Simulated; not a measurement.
Reactions of `N#CO[SiH3]`.

Program: an electronic-structure code. Geometries: PBE0-D4/def2-TZVP. ΔE: electronic, gas phase. CCSD(T)/CBS adds triple-zeta CCSD(T) − MP2 to the extrapolated MP2 energy (def2 sets, frozen cores). This one scheme is used for every species, atoms too. No spin–orbit coupling; open shells (•) take unrestricted orbitals. Spin–orbit coupling would lower the free atoms: a little for C, O, Si. Each species was taken in one conformer, which may not be the lowest.

Q: Order these by ΔE at CCSD(T)/CBS, lowest first. (Estimate.)
A. `N#CO[SiH3]` → C• + 3 H• + N• + O• + Si•
B. `N#CO[SiH3]` + H₂S → `[SiH3]S` + `N#CO`
C. `N#CO[SiH3]` → `N=C1O[SiH2]1`
D. `N#CO[SiH3]` + H₂ → `C#N` + `O[SiH3]`
E. `N#CO[SiH3]` + `OCCO` → `OCCO[SiH3]` + `N#CO`
F. `N#CO[SiH3]` + `BO` → `BOC#N` + `O[SiH3]`
G. `N#CO[SiH3]` → `O=C=N[SiH3]`
H. `N#CO[SiH3]` → `O[SiH]1C=N1`

A: D (-1.09 eV), G (-1.00 eV), H (-0.07 eV), E (+0.03 eV), F (+0.24 eV), B (+0.39 eV), C (+0.89 eV), A (+27.78 eV).

Largest T1 diagnostic: 0.017, for `N=C1O[SiH2]1`.

Wall times of runs on species here: PBE0-D4/def2-TZVP vibrational analysis (12 runs), 0.15 to 75 s each. They ran on 2 threads of various AMD EPYC and Arm Neoverse processors (where recorded). Some shared hosts; development build.
